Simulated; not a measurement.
The gradient vanishes at this geometry of C4H11Ge.

```xyz
16

C     -1.1580     1.4499     0.0157
C     -0.6304     0.0544     0.0510
C     -1.2918    -0.9594     0.9239
C      0.3757    -0.3776    -0.9470
Ge     2.2495    -0.2196    -0.2496
H     -2.0371     1.5399    -0.6443
H     -0.4147     2.1586    -0.3593
H     -1.4787     1.7893     1.0048
H     -0.6366    -1.8096     1.1318
H     -2.2018    -1.3721     0.4569
H     -1.6032    -0.5316     1.8812
H      0.2514    -1.4248    -1.2367
H      0.3439     0.2264    -1.8581
H      2.4103    -1.0943     1.0098
H      3.2796    -0.6755    -1.3091
H      2.5423     1.2460     0.1288
```
Charge 0, spin multiplicity 2.

Task: Is this stationary point a minimum or a saddle point for B3LYP (VWN5)/def2-TZVP, unrestricted as run? Give the evidence from the Hessian.

Result: Minimum. Harmonic wavenumbers (cm⁻¹): 56, 88, 103, 117, 122, 259, 371, 375, 471, 487, 612, 770 (the lowest ones). Another start of this set ends 0.39 kcal/mol lower at this level (same bonds; that end against this one: another conformation or arrangement; Cs). At this point <S²> = 0.75.
